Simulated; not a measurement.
A structure relaxed at r2SCAN-D4/def2-SVP, charge 0, doublet:

```xyz
17

Ti   -0.275    0.770    0.570
C     0.232   -1.300   -0.543
C    -1.174   -1.206   -0.361
C    -1.428   -1.147    1.035
C    -0.171   -1.208    1.715
C     0.853   -1.307    0.735
H     0.747   -1.375   -1.502
H    -1.923   -1.139   -1.150
H    -2.409   -1.041    1.500
H    -0.016   -1.157    2.794
H     1.925   -1.323    0.931
Cl    1.243    1.948    1.791
Cl   -2.047    2.120    0.137
P     0.876    1.620   -1.506
H     2.239    1.317   -1.774
H     0.964    3.033   -1.557
H     0.364    1.396   -2.814
```

Task: Give its formula, name or SMILES.

Result: TiCpCl2(PH3) (C₅H₈Cl₂PTi).

Task: Summarise the bond lengths by kind (pairs closer than 1.2 times the sum of covalent radii, bridged metal pairs left out).

Result: 5 × C–C 1.42 to 1.43 Å; 5 × C–Ti 2.28 to 2.40 Å; 2 × Cl–Ti 2.27 to 2.28 Å; 1 × P–Ti 2.52 Å; 5 × C–H 1.09 Å; 3 × H–P 1.42 Å. The metal has 8 neighbours: C 2.40 Å, C 2.36 Å, C 2.28 Å, C 2.29 Å, C 2.37 Å, Cl 2.28 Å, Cl 2.27 Å, P 2.52 Å.

The relaxation made no stability test and no search for a lower SCF solution. No other spin state of charge 0 was run.

Run time: the r2SCAN-D4/def2-SVP relaxation behind this (17 atoms in its input) took 4.1 min of wall time on 4 threads of Arm Neoverse V1. Launch command: `dft run in.yaml --threads 4 --pin off --events-out ev --progress --plain --max-ram 6963MiB`. The host was shared with other jobs. The program was a development build.
